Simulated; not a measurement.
**Two structures, one formula**

The two ends of one reaction step of CH₁₀N₂Si, singlet (PBE0-D4/def2-TZVP).

A:

```csv
atom,x (Å),y (Å),z (Å)
Si1,-0.7345,0.3430,-1.2196
C2,1.6782,-1.4747,1.8325
H3,-1.5504,-0.7816,-1.7642
H4,0.7030,-0.0458,-1.3133
N5,-0.7989,1.8334,-2.0572
H6,0.8495,-0.8742,1.4578
N7,-1.3739,0.5707,0.3509
H8,2.6061,-0.9110,1.7373
H9,1.7521,-2.3923,1.2493
H10,1.5099,-1.7229,2.8805
H11,-0.1190,2.0501,-2.7661
H12,-1.6671,2.3216,-2.2026
H13,-1.8532,-0.1732,0.8284
H14,-1.0021,1.2569,0.9863
```

B:

Si1  (0.799, -0.630, -1.275)
C2  (1.554, -1.102, 0.368)
H3  (-0.082, -1.768, -1.699)
H4  (1.845, -0.497, -2.328)
N5  (0.019, 0.890, -1.124)
H6  (-1.350, 0.938, 2.148)
N7  (-1.937, 1.065, 1.332)
H8  (2.275, -0.351, 0.695)
H9  (2.061, -2.068, 0.301)
H10  (0.779, -1.187, 1.135)
H11  (-0.230, 1.398, -1.957)
H12  (-0.678, 1.009, -0.392)
H13  (-2.649, 0.346, 1.358)
H14  (-2.406, 1.956, 1.439)
(Å)

Program: an electronic-structure code. Basis: def2-TZVPP. Cores are frozen in the correlated methods. B3LYP uses VWN-RPA correlation.

Q: Which structure is lower at CCSD(T), and by how much? (An estimate is asked for; the value comes from the calculation.)

A: By the calculation: A, by 11.87 kcal/mol (electronic energy, against the other). By their contacts, A is a complex of SiN₂H₆ ([NH2][SiH2][NH2]) + CH₄ and B is a complex of CH₇NSi ([CH3][SiH2][NH2]) + NH₃.

All methods give the same order:

| method | E(B) − E(A) (kcal/mol) |
| --- | --- |
| SPW92 | 9.68 |
| PBE-D4 | 10.08 |
| BLYP-D4 | 11.87 |
| r2SCAN-D4 | 12.07 |
| B97M-V | 12.23 |
| PBE0-D4 | 10.79 |
| B3LYP-D4 | 12.35 |
| r2SCAN0-D4 | 12.26 |
| BHLYP-D4 | 13.30 |
| CAM-B3LYP-D4 | 12.83 |
| wB97X-V | 12.01 |
| wB97M-V | 11.97 |
| B2PLYP | 12.78 |
| PBE-QIDH | 11.82 |
| RPA on PBE | 11.58 |
| HF | 15.55 |
| MP2 | 12.28 |
| CCSD | 12.39 |
| CCSD(T) | 11.87 |

T1 diagnostic: at most 0.010.

Labels in which every atom is bracketed show which atoms are joined, not bond orders.

For scale, one of the runs: CCSD(T)/def2-TZVPP, 275 basis functions, launched by `dft run in.yaml --threads 8 --pin off --events-out ev --progress --plain --max-ram 19148MiB`. Hardware: 8 CPU threads of an AMD EPYC 9R45, shared host. Wall time 28 s; peak host memory 7.5 GiB.
